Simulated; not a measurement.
Cartesian coordinates (Å):
```xyz
7

B     -0.0344    -1.1058     0.0013
C     -1.2426    -0.3697    -0.0322
B     -0.1066     0.6151    -0.0040
B      1.3293    -0.3707     0.0359
H     -2.3174    -0.3591    -0.0606
H     -0.1249     1.8046    -0.0069
H      2.4967    -0.2144     0.0666
```
Charge +1, spin multiplicity 2.

The numbers are results of frozen-core CCSD(T)/cc-pVTZ // PBE0-D3(BJ)/def2-TZVP, not measurements. The geometry is that of the parent before the electron was removed.

- HF energy = -113.28707 Ha
- MP2 correlation energy = -0.39817 Ha

### Question
Estimate the CCSD correlation energy, the (T) correction, the total energy and the T1 diagnostic.

### Answer

```yaml
CCSD correlation energy: -0.43262 Ha
"(T) correction": -0.02422 Ha
CCSD(T) total energy: -113.74391 Ha
T1 diagnostic: 0.031
```
